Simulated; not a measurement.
**Vertical ionisation from total energies**

System: n-butyl acetate (C6H12O2), singlet, geometry from GFN2-xTB. Level: CAM-B3LYP/3-21G. Sums are taken with unrounded values, so a last digit can differ.

Total energies at one geometry, open shells unrestricted:

```
state                          E (Eh)
-------------------------  ----------
charge +0, multiplicity 1  -384.01305
charge +1, multiplicity 2  -383.64797
charge +0, multiplicity 3  -383.81640
```

Work out the vertical ionisation energy, the singlet-triplet gap.

IP = E(+1) - E(0) = 0.36508 Eh × 27.2114 eV/Eh = 9.93 eV. The triplet lies 0.19666 Eh = 5.35 eV above the singlet. All are values of this method in this basis, for the states on which the SCF converged; none is measured.
